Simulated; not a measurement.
Computed with an electronic-structure code on PBE0-D4/def2-TZVP structures; ΔE is electronic, products minus reactants. CBS: MP2 limit from def2 TZ/QZ plus the TZ coupled-cluster correction, frozen cores. Functionals use def2-TZVPP. def2 core potentials past Kr. For In outer-core shells are correlated without core-valence functions, which leaves a few kJ/mol of doubt a bond. One conformer a species, not always the lowest. Close contacts that the SMILES don't draw, and that count in the energies: In···O 2.47 Å in `CO[SiH2][CH](F)[InH2]`.

Reaction (ligand exchange at the Si–C bond): `CO[SiH2][CH](F)[InH2]` + `CCO` → `CCO[SiH2]OC` + `F[CH2][InH2]`

```json
{"level": "B97M-V", "ΔE (kcal/mol)": "-20.7"}
{"level": "CAM-B3LYP", "ΔE (kcal/mol)": "-23.8"}
```

(1) What does CCSD(T)/CBS give? (Best estimate.)

(2) What do rigid-rotor, harmonic-oscillator terms from PBE0-D4/def2-TZVP frequencies (298.15 K, 1 bar) make of the CCSD(T)/CBS value? (Estimate.)

Largest T1 diagnostic among the species: 0.013.

Answers

(1) The calculation gave: -19.2 kcal/mol. The listed levels differ from it by -1.5, -4.6 kcal/mol.

(2) The program gave: ΔZPE = +0.2 kcal/mol, ΔH = -18.9 kcal/mol, ΔS = 24 J/(mol·K), ΔG = -20.7 kcal/mol. Modes under 50 cm⁻¹ make the entropy rough.

From BLYP to BHLYP (50 % exact exchange), in def2-TZVPP and without D4, ΔE moves by −1.6 kcal/mol. At CCSD(T), def2-SVP lies +2.2 kcal/mol from the extrapolated value and def2-TZVPP −1.7 kcal/mol. The D4 term adds +1.8 kcal/mol with B3LYP and +0.9 kcal/mol with PBE0; it sums over pairs of atoms, weighted by their polarisabilities, and B3LYP, whose exchange is more repulsive, gets the larger term.

B3LYP here is the variant with VWN-RPA as its local correlation; programs differ in this.

CCSD(T)/CBS has its own doubt, a few kJ/mol and more with outer-core shells, so smaller differences from it don't rank the levels.

Wall-clock times of runs on species here (7 to 16 atoms): CCSD(T)/def2-SVP single point (4 runs), 1.7 to 4 s each on 2 to 3 threads, plus one NVIDIA H100 GPU for 2 of the runs; PBE0-D4/def2-TZVP vibrational analysis (4 runs), 63 s to 2.7 min each on 2 to 3 threads, plus one NVIDIA H100 GPU for 2 of the runs. They ran on AMD EPYC 7R13 or Intel Xeon at 2.7 GHz (where recorded). Some hosts and some GPUs were shared, so the times are rough. The program was a development build.
